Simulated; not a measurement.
The numbers below are computed, except where a source is named.
Cm2+, 94 electrons, occupied as [Rn] 5f6 6d2 (not the ground configuration). Level of theory: scalar-relativistic Kohn-Sham, PBE, spin-polarised, spherical densities, finite nucleus; open shells are filled with parallel spins first (spin-orbit coupling, left out, can overturn this in heavy ions); Fermi nuclear charge, rms radius 5.8153 fm (a radial shooting solver on a logarithmic mesh with Libxc functionals).

Unscreened Slater integrals over Kohn-Sham orbitals (eV). They are taken over the spin-up orbitals.

F0(6d,6d): 10.035
F2(6d,6d): 5.3494
F4(6d,6d): 3.5704
F0(6d,5f): 12.371
F2(6d,5f): 4.0608
F4(6d,5f): 2.1494
G1(6d,5f): 2.1764
G3(6d,5f): 1.6787
G5(6d,5f): 1.2788
F0(6d,6p): 11.682
F2(6d,6p): 5.5523
G1(6d,6p): 6.0199
G3(6d,6p): 3.7836
F0(6d,6s): 12.192
G2(6d,6s): 2.9075
F0(5f,5f): 21.232
F2(5f,5f): 10.584
F4(5f,5f): 6.9157
F6(5f,5f): 5.0784
F0(5f,6p): 16.912
F2(5f,6p): 7.5170
G2(5f,6p): 4.8893
G4(5f,6p): 3.6298
F0(5f,6s): 19.431
G3(5f,6s): 6.1061
F0(6p,6p): 14.978
F2(6p,6p): 8.1996
F0(6p,6s): 16.353
G1(6p,6s): 10.130
F0(6s,6s): 18.402

Derived for the open shells (J is the average intra-shell exchange parameter used in DFT+U). 5f: F4/F2 = 0.653, F6/F2 = 0.480, J = (286 F2 + 195 F4 + 250 F6)/6435 = 0.8772 eV. 6d: Racah B = F2/49 - 5 F4/441 = 0.06869 eV, C = 35 F4/441 = 0.2834 eV, C/B = 4.13, F4/F2 = 0.667, J = (F2 + F4)/14 = 0.6371 eV.

Time and hardware: the calculation behind this took 0.48 s (wall time) on one thread (processor not recorded).
